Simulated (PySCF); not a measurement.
**²⁹Si chemical shifts**

Theory: NMR shieldings at PBE0/pcSseg-1/GIAO, coordinates at the GFN2-xTB level, in PySCF 2.14.0 with density-fitted response routines (non-relativistic, equivalent nuclei averaged, gas phase, one computed conformer).

Shieldings were converted by a linear fit to measured shifts: ²⁹Si: δ = 279.94 − 0.822σ (rms 8.9 ppm, 72 shifts, 25.8 ppm with the 6 outliers that the fit left out vs TMS, solution or neat liquid). Occasional misses reach two or three times the rms, and more in compound classes unlike the fitted ones.

(1) Give the ²⁹Si shifts of `C#CC[SiH2]O[SiH2]O`, `C#C[Si@H](C[SiH3])N([SiH3])[SiH2]Cl`, `O=CO/C([SiH3])=C/[SiH3]`.

(2) Order these by ²⁹Si shift, lowest first.
A. N#CC#C[C@@H]1C=C[C@H](F)[SiH2]1
B. CC/C=C1\C[Si@@H](F)[C@@H]1Cl
C. N#C[SiH2]/C=C1C=CC/1=C/F
D. CC[C@@H]1C=C(Cl)C[Si@H]1F

## Answers

(1) 
```tsv
compound	environment	δ (ppm)
[CH:1]#[C:2][CH2:3][SiH2:4][O:5][SiH2:6][OH:7]	Si4: silicon bonded to C, O, 2 H	-28.9
[CH:1]#[C:2][CH2:3][SiH2:4][O:5][SiH2:6][OH:7]	Si6: silicon bonded to 2 O, 2 H	-38.6
[CH:1]#[C:2][Si@H:3]([CH2:4][SiH3:5])[N:6]([SiH3:7])[SiH2:8][Cl:9]	Si8: silicon bonded to Cl, N, 2 H	-20.4
[CH:1]#[C:2][Si@H:3]([CH2:4][SiH3:5])[N:6]([SiH3:7])[SiH2:8][Cl:9]	Si3: silicon bonded to 2 C, N, H	-29.4
[CH:1]#[C:2][Si@H:3]([CH2:4][SiH3:5])[N:6]([SiH3:7])[SiH2:8][Cl:9]	Si7: silicon bonded to N, 3 H	-51.4
[CH:1]#[C:2][Si@H:3]([CH2:4][SiH3:5])[N:6]([SiH3:7])[SiH2:8][Cl:9]	Si5: silicon bonded to C, 3 H	-68.5
[O:1]=[CH:2][O:3]/[C:4]([SiH3:5])=[CH:6]/[SiH3:7]	Si7: silicon bonded to C, 3 H	-76.1
[O:1]=[CH:2][O:3]/[C:4]([SiH3:5])=[CH:6]/[SiH3:7]	Si5: silicon bonded to C, 3 H	-82.2
```

(2) C (-74.7 ppm, silicon bonded to 2 C, 2 H), A (-23.3 ppm, silicon bonded to 2 C, 2 H, in a 5-membered ring), B (10.2 ppm, silicon bonded to 2 C, F, H, in a 4-membered ring), D (24.5 ppm, silicon bonded to 2 C, F, H, in a 5-membered ring).

Cost: 7 timed runs behind this (PBE0/pcSseg-1 NMR shielding; inputs of 15 to 21 atoms) needed 38 s to 2.3 min of wall time each (median 70 s), on one thread of Arm Neoverse N1 or Arm Neoverse V1. The hosts were shared with other jobs.
